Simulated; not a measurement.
Species: Es II. Configuration: [Rn] 5f11 7s1. Calculated with a radial shooting solver on a logarithmic mesh with Libxc functionals: Dirac Kohn-Sham, LDA (Slater exchange, Perdew-Wang correlation), spin-unpolarised, spherical densities, finite nucleus; open shells are shared between the two j in proportion to 2j + 1; Fermi nuclear charge, rms radius 5.85 fm (estimated from 0.836 A^(1/3) + 0.57 fm).

Normalised radial functions P(r) = r R(r) (large component), r in bohr:

r,6p3/2,5f5/2,5f7/2
0.002478,0.0078,0.0000,0.0000
0.002908,0.0103,0.0000,0.0000
0.003413,0.0135,0.0000,0.0000
0.004005,0.0176,0.0000,0.0000
0.0047,0.0229,0.0000,0.0000
0.005515,0.0296,0.0000,0.0000
0.00642,0.0375,0.0001,0.0000
0.007534,0.0477,0.0001,0.0001
0.008842,0.0599,0.0002,0.0001
0.01038,0.0744,0.0003,0.0002
0.01218,0.0909,0.0005,0.0004
0.01429,0.1090,0.0009,0.0007
0.01677,0.1276,0.0015,0.0012
0.01952,0.1444,0.0025,0.0020
0.02291,0.1586,0.0042,0.0035
0.02688,0.1659,0.0071,0.0059
0.03155,0.1624,0.0118,0.0101
0.03702,0.1437,0.0194,0.0168
0.04344,0.1063,0.0312,0.0274
0.05058,0.0523,0.0480,0.0428
0.05935,-0.0211,0.0740,0.0667
0.06965,-0.1025,0.1110,0.1011
0.08174,-0.1763,0.1613,0.1484
0.09592,-0.2215,0.2257,0.2098
0.1126,-0.2167,0.3028,0.2839
0.131,-0.1538,0.3821,0.3614
0.1538,-0.0301,0.4609,0.4399
0.1805,0.1244,0.5175,0.4989
0.2118,0.2590,0.5307,0.5176
0.2485,0.3157,0.4796,0.4753
0.2916,0.2535,0.3506,0.3578
0.3395,0.0853,0.1559,0.1750
0.3984,-0.1554,-0.1082,-0.0776
0.4675,-0.3704,-0.3989,-0.3602
0.5487,-0.4628,-0.6706,-0.6289
0.6439,-0.3765,-0.8788,-0.8400
0.7556,-0.1237,-0.9939,-0.9633
0.8867,0.2204,-1.0102,-0.9910
1.032,0.5394,-0.9480,-0.9407
1.211,0.7842,-0.8276,-0.8318
1.422,0.8919,-0.6802,-0.6935
1.668,0.8643,-0.5303,-0.5499
1.958,0.7372,-0.3942,-0.4169
2.297,0.5604,-0.2797,-0.3030
2.674,0.3888,-0.1932,-0.2151
3.138,0.2359,-0.1244,-0.1434
3.683,0.1258,-0.0755,-0.0907
4.322,0.0580,-0.0425,-0.0537
5.072,0.0226,-0.0219,-0.0293
5.952,0.0072,-0.0100,-0.0144
6.929,0.0020,-0.0042,-0.0065
8.131,0.0004,-0.0014,-0.0024
9.542,0.0001,-0.0004,-0.0008
11.2,0.0000,-0.0001,-0.0002

6p3/2: eigenvalue -28.499 eV, 4 radial nodes at r = 0.0568, 0.159, 0.360, 0.802 bohr, <r> = 1.71 bohr, 90 % of the charge inside 2.50 bohr. 5f5/2: eigenvalue -12.376 eV, 1 radial node at r = 0.374 bohr, <r> = 1.13 bohr, 90 % of the charge inside 1.84 bohr. 5f7/2: eigenvalue -10.584 eV, 1 radial node at r = 0.380 bohr, <r> = 1.18 bohr, 90 % of the charge inside 1.93 bohr.

Timing: the calculation behind this took 0.34 s on one thread of Intel Xeon Platinum 8259CL. The host was shared with other jobs.
